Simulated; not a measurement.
Species: Mt XXIII. Configuration: [Hg] 5f5 6p2 (not the ground configuration).

Calculated with a radial shooting solver on a logarithmic mesh with Libxc functionals: scalar-relativistic Kohn-Sham, PBE, spin-unpolarised, spherical densities, finite nucleus; Fermi nuclear charge, rms radius 6.02 fm (estimated from 0.836 A^(1/3) + 0.57 fm).

Energy parts (eV):
part                       energy
total                 -1181266.87
kinetic                1529408.23
electron-nucleus      -3070364.69
Hartree                 376682.18
exchange-correlation    -16992.59

Orbitals (lengths in bohr, moments of r in powers of bohr; <r^-3> diverges for s and p1/2; r(90%) holds 90 % of the orbital's charge):
| orbital | occ. | eigenvalue (eV) | <r> | <r^-3> | r(90%) |
|---|---|---|---|---|---|
| 1s | 2 | -179011.1 | 0.01033 | - | 0.0196 |
| 2s | 2 | -36386.27 | 0.04335 | - | 0.0685 |
| 2p | 6 | -27997.54 | 0.04307 | 101800 | 0.0709 |
| 3s | 2 | -10072.23 | 0.1128 | - | 0.166 |
| 3p | 6 | -7823.843 | 0.1216 | 26490 | 0.182 |
| 3d | 10 | -6376.951 | 0.1120 | 2421 | 0.173 |
| 4s | 2 | -3208.318 | 0.2406 | - | 0.344 |
| 4p | 6 | -2477.851 | 0.2677 | 7630 | 0.385 |
| 4d | 10 | -1925.992 | 0.2760 | 656.6 | 0.406 |
| 4f | 14 | -1404.058 | 0.2623 | 154.5 | 0.399 |
| 5s | 2 | -1184.615 | 0.4720 | - | 0.662 |
| 5p | 6 | -936.2535 | 0.5364 | 2253 | 0.755 |
| 5d | 10 | -729.3952 | 0.5922 | 179.0 | 0.844 |
| 5f | 5 | -532.8440 | 0.6577 | 35.21 | 0.960 |
| 6s | 2 | -556.7317 | 0.8680 | - | 1.20 |
| 6p | 2 | -465.9920 | 0.9866 | 751.4 | 1.36 |

The highest occupied level is 6p at -465.99 eV. The electron density at the nucleus is 3.076e+07 e/bohr^3 (large components only). The density falls to 0.001 e/bohr^3 at r = 1.92 bohr.

Timing: the calculation behind this took 0.23 s on one thread (processor not recorded).
